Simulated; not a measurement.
Question: Charge is removed step by step from the 3d5/2 level of Cu2+, starting from [Ar] 3d(3/2: 4, 5/2: 5). Calculated with a radial shooting solver on a logarithmic mesh with Libxc functionals: Dirac Kohn-Sham, PBE, spin-unpolarised, spherical densities, point nucleus. At the starting occupation the eigenvalue is -29.495 eV. Estimate the energy to remove one whole electron from this level, the eigenvalue at the end, and how far E(n) bends from a straight line.

Answer: Delta-SCF 38.876 eV; final eigenvalue -48.753 eV; the deviation from the straight line is -2.409 eV at 0.5 electron removed, the largest on the grid computed. Slater's transition state (half an electron removed) gives 38.753 eV. Integrating minus the eigenvalue over the occupation (Janak's theorem) gives 38.876 eV. The mean slope of the eigenvalue, de/dn, is 19.3 eV per electron. Ionisation energy of Cu2+ in the NIST Atomic Spectra Database: 36.84 eV (measured).

Beside tabulated values, note that spin-unpolarised runs miss the spin-polarisation part of the exchange energy of open shells.

Time and hardware: 9 timed runs behind this needed 0.09 to 0.11 s of wall time each (median 0.1 s), on one thread (processor not recorded).
